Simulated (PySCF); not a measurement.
**Correlation energy of Ac³⁺ (actinium, charge +3)**

[Rn], closed-shell 1S. Calculation: PySCF 2.14, in cc-pVDZ-X2C; scalar relativity by spin-free X2C-1e. Frozen: [Xe] 4f14 5d10; 8 electrons correlated.

| level | correlation energy (mhartree) |
| --- | --- |
| CCSD | -149.80 |
| (T) | -2.78 |
| CCSD(T) | -152.58 |

Diagnostics: T1 = 0.0018, D1 = 0.0037, largest double amplitude 0.027.

Cost of the coupled-cluster step: roughly 2.5 core-seconds, for 8 correlated electrons.
